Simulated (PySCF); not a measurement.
# Gas-phase acidity of 4-(trifluoromethyl)benzyl alcohol

System: 4-(trifluoromethyl)benzyl alcohol, `OCc1ccc(C(F)(F)F)cc1` (C8H7F3O). Non-hydrogen atoms are numbered in `[OH:1][CH2:2][c:3]1[cH:4][cH:5][c:6]([C:7]([F:8])([F:9])[F:10])[cH:11][cH:12]1`. These are map numbers, not IUPAC locants.

Energies: ωB97X-D3(BJ)/ma-def2-SVP (PySCF, density fitting, integration grid level 2) on PBE0-D3(BJ)/ma-def2-SVP structures. The prefix ma- adds one diffuse s and one diffuse p function on all atoms but H. Zero-point and thermal terms (298.15 K, 1 bar) come from unscaled GFN2-xTB harmonic frequencies, with soft modes damped to free rotors in the entropy. These were taken at the GFN2-xTB minima.

```tsv
site	product	ΔH(acid) / kcal/mol	ΔG(acid) / kcal/mol	gas share	above best in ethanol / kcal/mol	above best in cyclohexane / kcal/mol
O1 (hydroxyl oxygen)	[O-]Cc1ccc(C(F)(F)F)cc1	361.2	353.6	> 99.9 %	0.00	0.00
C2 (benzylic-type carbon)	O[CH-]c1ccc(C(F)(F)F)cc1	368.2	360.6	< 0.1 %	18.27	11.92
C5 (aromatic carbon)	OCc1c[c-]c(C(F)(F)F)cc1	383.8	375.8	< 0.1 %	26.39	24.48
```

ΔH and ΔG refer to AH → A⁻ + H⁺ in the gas phase. Shares are Boltzmann weights among the listed products; an error of 10 kJ/mol changes a ratio about 56-fold. Sites whose products fell apart, merged with another or lost in a GFN2-xTB screen aren't listed. Values in solvent are IEF-PCM free energies relative to the most favourable product.

Of the listed sites O1 (hydroxyl oxygen) is favoured in the gas phase, 7.0 kcal/mol ahead of C2 in free energy.

In ethanol the product from O1 is solvated 50.9 kcal/mol more strongly than the parent (electrostatics only).

In cyclohexane the product from O1 is solvated 25.3 kcal/mol more strongly than the parent (electrostatics only).

Vertical detachment energies of the anions: `O[CH-]c1ccc(C(F)(F)F)cc1` 1.52 eV.

Measured values (NIST Chemistry WebBook, evaluated or the median of agreeing entries): deprotonation enthalpy (ΔH) 1512 kJ/mol (computed 1511, difference 0); gas-phase acidity (ΔG) 1484 kJ/mol (computed 1480, difference -5). These are compared with the most favourable site that keeps the skeleton.

Known limits: ma-def2-SVP is a small basis, whose errors can reach tens of kJ/mol; C4 is not listed: the run failed or kept an imaginary mode, or the ion rearranged or equalled another.

Structures, frequencies and single points took 37 min of wall time on 1 thread of Intel Xeon Platinum 8488C (shared host), launched as `OMP_NUM_THREADS=1 python redox_run.py task.json out`.

Differences come from unrounded values, so a last digit can differ from that of the printed terms.
